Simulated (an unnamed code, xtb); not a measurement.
One start, two levels: CH9NSi2 (intended: SMILES N[SiH2]C[SiH3]), torsions set: N1-Si2-C3-Si4 = -120 deg, H5-N1-Si2-C3 = 0 deg, Si2-C3-Si4-H11 = 0 deg.

```xyz
13

N     -0.5117     2.3240     0.4527
Si    -0.4910     0.6103     0.9651
C      0.8985    -0.2820     0.0941
Si     0.2017    -1.6795    -0.9290
H      0.2701     2.4435    -0.2293
H     -1.3993     2.4678    -0.0784
H     -0.2857     0.5374     2.4194
H     -1.7735    -0.0203     0.6182
H      1.4354     0.4279    -0.5680
H      1.6035    -0.6913     0.8464
H     -1.2605    -1.7100    -0.7796
H      0.5450    -1.4716    -2.3438
H      0.7675    -2.9560    -0.4676
```
Charge 0, spin multiplicity 1.

With GFN2-xTB as run in xtb the first stationary point (minimum) lies 0.49 eV below the start; the intended bonds are there; point group C1.

Question: What does PBE0/def2-TZVP, restricted as run in the unnamed code give from the same start?

Answer: The same connectivity: the first stationary point (minimum) lies 0.45 eV below the start; the intended bonds are there; point group C1.
Distances (Å): N1–Si2 1.723, N1–H5 1.008, N1–H6 1.007, Si2–C3 1.868, Si2–H7 1.496, Si2–H8 1.488, C3–Si4 1.874, C3–H9 1.096, C3–H10 1.096, Si4–H11 1.487, Si4–H12 1.486, Si4–H13 1.490; angles (°): Si2–N1–H5 120.6, Si2–N1–H6 119.4, H5–N1–H6 110.6, N1–Si2–C3 109.6, N1–Si2–H7 114.7, N1–Si2–H8 106.0, C3–Si2–H7 108.4, C3–Si2–H8 110.7, H7–Si2–H8 107.5, Si2–C3–Si4 114.2, Si2–C3–H9 109.8, Si2–C3–H10 108.0, Si4–C3–H9 108.9, Si4–C3–H10 109.3 (the first ones only). PBE0: Another start of this set ends 0.011 eV lower at this level (same bonds; that end against this one: another conformation, N–Si–C–Si torsions 62° against 47°; C1). Bonds are judged by distance (1.2 times the sum of covalent radii, 1.32 for bridging hydrogen, 1.5 where pieces are held stiffly; atoms across a flat four-ring of two O, N, S or halogen bridges, and doubly bridged s-block atoms, are not joined).
